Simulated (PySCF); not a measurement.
Structure problem from calculated spectra and properties.

Elements present: C and H. Monoisotopic mass: 144.0939 u.

| Item | Value |
| --- | --- |
| Triplet | lowest triplet excitation (Tamm–Dancoff): 3.05 eV [TDA PBE0/def2-SVPD] |
| Couplings | largest of the computed one-bond spin–spin couplings (means over like bonds): 13C–1H +166.5, 13C–1H +166.0, 13C–1H +163.7, 13C–1H +163.5, 13C–1H +162.8, 13C–1H +132.8 (×3), 13C–1H +132.5 (×2), 13C–1H +132.2 (×2) Hz [B3LYP/pcJ-1, spin–dipole term left out] |
| 1H NMR | chemical shifts (computed TMS as zero) by class: 7.21 (1 H), 7.15 (1 H), 7.13 (1 H), 7.01 (1 H), 6.35 (1 H), 2.61 (2 H), 2.01 (2 H), 1.95 (3 H) ppm [GIAO CAM-B3LYP/pcSseg-1] |
| 13C NMR | chemical shifts (computed TMS as zero) by class: 149.3 (1 C), 143.7 (1 C), 142.8 (1 C), 135.7 (1 C), 135.5 (1 C), 135.3 (1 C), 134.3 (1 C), 133.6 (1 C), 31.3 (1 C), 30.7 (1 C), 25.4 (1 C) ppm [GIAO CAM-B3LYP/pcSseg-1] |
| Rotational structure | rotational constants A, B, C: 2.610, 0.804, 0.629 GHz [PBE0-D3(BJ)/def2-SVP] |
| Polarisability | 131.4 au [PBE0/def2-SVPD] |
| UV, first state | lowest singlet excitation: 4.62 eV (268 nm, f = 0.283) [TDDFT PBE0/def2-SVPD] |
| Dipole | 1.11 D [PBE0/def2-SVPD] |

The electronic properties come from PySCF, for the isolated species, density fitting. Levels stand in brackets. The structure is a single PBE0-D3(BJ)/def2-SVP conformer in the gas phase; no vibrational or solvent corrections. NMR values are class means; diastereotopic atoms form classes of their own.

Question: Which formula fits the mass and the elements?

Answer: C11H12 (calculated 144.0939). No other formula that holds each of these elements comes within 0.0003 u with a fitting electron parity and a possible valence count.

Question: Give a SMILES that accounts for the data.

Answer: Numbering: `[CH3:1][C:2]1=[CH:3][c:4]2[cH:5][cH:6][cH:7][cH:8][c:9]2[CH2:10][CH2:11]1`. Its formula, C11H12, gives 6 degrees of unsaturation: 2 rings and 4 π bonds in the structure found (Kekulé form). 11 carbons fall into 11 classes; from least to most shielded: fully substituted alkene carbon [C2] (149.3 ppm), substituted aromatic carbon [C4] (143.7 ppm), substituted aromatic carbon [C9] (142.8 ppm), aromatic CH carbon [C8] (135.7 ppm), aromatic CH carbon [C6] (135.5 ppm), aromatic CH carbon [C7] (135.3 ppm), aromatic CH carbon [C5] (134.3 ppm), alkene CH carbon [C3] (133.6 ppm), allylic carbon [C11] (31.3 ppm), benzylic-type carbon [C10] (30.7 ppm), allylic carbon [C1] (25.4 ppm). Hydrogen classes from least to most shielded: 1 H on an aromatic CH carbon, C6 (7.21 ppm), 1 H on an aromatic CH carbon, C7 (7.15 ppm), 1 H on an aromatic CH carbon, C8 (7.13 ppm), 1 H on an aromatic CH carbon, C5 (7.01 ppm), 1 H on an alkene CH carbon, C3 (6.35 ppm), 2 H on a benzylic-type carbon, C10 (2.61 ppm), 2 H on an allylic carbon, C11 (2.01 ppm), 3 H on an allylic carbon, C1 (1.95 ppm). The couplings run between: +166.5 Hz, aromatic CH carbon [C7] and its hydrogen; +166.0 Hz, aromatic CH carbon [C6] and its hydrogen; +163.7 Hz, aromatic CH carbon [C5] and its hydrogen; +163.5 Hz, alkene CH carbon [C3] and its hydrogen; +162.8 Hz, aromatic CH carbon [C8] and its hydrogen; +132.8 Hz, allylic carbon [C1] and its hydrogen (with 2 like pairs); +132.5 Hz, benzylic-type carbon [C10] and its hydrogen (with 1 like pair); +132.2 Hz, allylic carbon [C11] and its hydrogen (with 1 like pair). S1 is mainly HOMO→LUMO (weight 0.94); the largest Löwdin shares of the orbital it empties are 0.19 on the fully substituted alkene carbon, 0.16 on the alkene CH carbon, 0.12 on an aromatic CH carbon and 0.12 on a substituted aromatic carbon, of the orbital it fills 0.18 on the fully substituted alkene carbon, 0.14 on an aromatic CH carbon, 0.13 on a substituted aromatic carbon and 0.11 on the alkene CH carbon. The optimised geometry has point group C1 and is an asymmetric top. Structure: `CC1=Cc2ccccc2CC1` (1,2-dihydro-3-methylnaphthalene). Computed isomers that give other values at the same levels: `C#CC(=C)CC(=C)/C=C/C=C` (rotational constant A: 1.447 GHz; this holds for the one conformer computed); `C=Cc1cccc(C2CC2)c1` (rotational constant A: 2.940 GHz; this holds for the one conformer computed); `C=C(C)C(=C)c1ccccc1` (rotational constant A: 2.449 GHz; this holds for the one conformer computed). The assignments are read from this structure; whether some other isomer fits the data as well wasn't checked.

Wall time of the runs with 23 atoms in the input: CAM-B3LYP/pcSseg-1 NMR shielding, 2.2 min on 2 threads; TDDFT PBE0/def2-SVPD, 3.3 min on 2 threads; B3LYP/pcJ-1 indirect spin-spin coupling, 4.3 min on 2 threads; PBE0-D3(BJ)/def2-SVP geometry optimisation (4 runs), 3.3 to 13 min each on 1 to 2 threads. They ran on Intel Xeon at 2.5 GHz (where recorded). Each time covers all that its run computed. Some hosts were shared with other jobs.
